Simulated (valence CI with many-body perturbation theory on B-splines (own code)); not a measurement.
**Hyperfine factors and g values of Cm XIV**

Calculated by valence CI with perturbative core correlation (CI+MBPT): five valence electrons over a frozen Dirac-Fock core [Xe] 4f14 5d10, a basis of 7 s, 7 p, 7 d, 7 f, 4 g, 2 h functions for each j, with the one-electron correlation potential Σ1, the two-electron term Σ2, the three-electron term Σ3, Breit, model QED; selected CI, second order for the rest, scaled by the run's own slope (own B-spline code, finite nucleus).

No measured spectrum was set against this ion. As an estimate, terms of the open shell hold to a few per cent of their energy, and close levels can change places; configurations with another count of f electrons can be misplaced by thousands of cm⁻¹. Among the levels kept, up to 1600 cm⁻¹ of a level comes from second order outside the variational space, and about a tenth of that is noise between levels of different J, which matters for small intervals.

A/g_I is the dipole constant over the nuclear g factor μ/I (μ in nuclear magnetons, uniformly magnetised nucleus), B/Q the quadrupole constant per barn. Both hold the static response of the core; the bare values leave it out. Large factors of s and p1/2 electrons are usually good to 5 to 10 %; those of open d and f shells near neutrality can be off by tens of per cent, and small factors of p3/2, d and f electrons come from cancelling terms and can be off by a factor of two or in sign, in half-filled shells by more. B is blank for J = 1/2, where it vanishes, and for nearly pure S terms. Energies count from the lowest level.

Levels are named by their leading jj configuration (3d3/2^4 stands for four electrons in 3d with j = 3/2), which in mixed levels can hold well under half, so a name can repeat and another be missing. Letters in brackets count levels of one name in rising energy.

```tsv
Level	E (cm⁻¹)	g	A/g_I (MHz)	A/g_I bare	B/Q (MHz/b)	B/Q bare
(5f5/2 6s^2 6p1/2^2) J=5/2	0.0	0.849	1810	2000	-948	-1310
(5f7/2 6s^2 6p1/2^2) J=7/2	19523	1.145	598	942	-1600	-2190
(5f5/2^2 6s^2 6p1/2) J=9/2	67776	0.818	15600	14900	1930	1390
(5f5/2^2 6s^2 6p1/2) J=5/2	79898	0.709	26400	24800	424	587
(5f5/2^2 6s^2 6p1/2) J=7/2	81119	0.824	-12100	-11200	53.9	-356
(5f5/2^2 6s^2 6p1/2) J=3/2	81852	0.905	-17000	-16300	3190	2970
(5f5/2 5f7/2 6s^2 6p1/2) J=11/2 [a]	87823	1.001	12200	11800	568	-121
(5f5/2 5f7/2 6s^2 6p1/2) J=9/2 [a]	88551	1.033	-699	-271	-91.7	-516
(5f5/2 5f7/2 6s^2 6p1/2) J=7/2 [a]	90515	1.040	6340	6380	-658	-545
(6s^2 6p1/2^2 6p3/2) J=3/2	91866	1.162	-5020	-5480	10100	9120
(5f5/2 5f7/2 6s^2 6p1/2) J=5/2 [a]	93057	1.134	-12800	-11600	-355	-169
(5f5/2 5f7/2 6s^2 6p1/2) J=9/2 [b]	97109	1.066	5470	5580	405	21.5
(5f5/2 5f7/2 6s^2 6p1/2) J=7/2 [b]	101950	1.119	-220	230	-48.4	-199
(5f7/2^2 6s^2 6p1/2) J=11/2	102080	1.187	-8590	-7510	1480	534
(5f5/2 5f7/2 6s^2 6p1/2) J=13/2	102110	1.093	10600	10500	-615	-1580
(5f5/2^2 6s^2 6p1/2) J=1/2	105430	0.740	127000	120000		
(5f5/2 5f7/2 6s^2 6p1/2) J=3/2 [a]	106990	1.245	-8310	-7290	1220	1370
(5f5/2 5f7/2 6s^2 6p1/2) J=1/2	109480	1.656	-41900	-38800		
(5f5/2 5f7/2 6s^2 6p1/2) J=5/2 [b]	110190	1.075	22100	21100	-218	-94.2
(5f7/2^2 6s^2 6p1/2) J=7/2	111180	1.201	-13500	-12300	495	532
(5f7/2^2 6s^2 6p1/2) J=9/2	114440	1.073	14900	14300	-69.1	-16.8
(5f5/2 5f7/2 6s^2 6p1/2) J=3/2 [b]	117520	1.276	29000	27500	1000	613
(5f5/2 5f7/2 6s^2 6p1/2) J=11/2 [b]	118230	1.025	-8310	-7570	1040	-200
(5f7/2^2 6s^2 6p1/2) J=13/2	118940	1.022	10600	10200	1040	-153
(5f7/2^2 6s^2 6p1/2) J=3/2	125840	1.459	-24200	-21900	206	487
(5f7/2^2 6s^2 6p1/2) J=5/2	126770	1.140	25800	24900	-926	-376
(5f5/2 6s^2 6p1/2 6p3/2) J=5/2 [a]	150750	0.928	-716	-580	-8530	-8010
(5f5/2 6s^2 6p1/2 6p3/2) J=7/2 [a]	153010	0.945	15500	14600	-5050	-4940
(5f7/2^2 6s^2 6p1/2) J=1/2	154170	0.654	115000	109000		
(5f5/2 6s^2 6p1/2 6p3/2) J=3/2 [a]	157910	0.639	8630	8720	2070	1590
(5f5/2^3 6s^2) J=9/2	161600	0.854	5520	5240	3750	3200
(5f5/2 6s^2 6p1/2 6p3/2) J=7/2 [b]	164790	1.160	-5550	-5050	7540	6490
(5f5/2 6s^2 6p1/2 6p3/2) J=9/2	165080	0.963	11700	11000	7160	6030
(5f5/2 6s^2 6p1/2 6p3/2) J=5/2 [b]	165700	0.967	13200	12500	-2910	-2650
(5f5/2 6s^2 6p1/2 6p3/2) J=3/2 [b]	168300	0.865	6390	6180	-4710	-4210
(5f7/2 6s^2 6p1/2 6p3/2) J=9/2 [a]	172020	1.225	-6720	-6200	16300	14000
(5f5/2^2 5f7/2 6s^2) J=11/2 [a]	173180	0.979	1370	1560	1370	973
(5f7/2 6s^2 6p1/2 6p3/2) J=5/2 [a]	174220	1.231	-15600	-14200	-7660	-7310
(5f5/2 6s^2 6p1/2 6p3/2) J=1/2	174660	0.382	-35200	-32000		
(5f7/2 6s^2 6p1/2 6p3/2) J=7/2 [a]	176090	1.090	5820	5670	-3350	-3500
```

Run time: the calculation behind this needed 20 min on one thread of Intel Xeon at 2.3 GHz. The host was shared, so the time is rough.
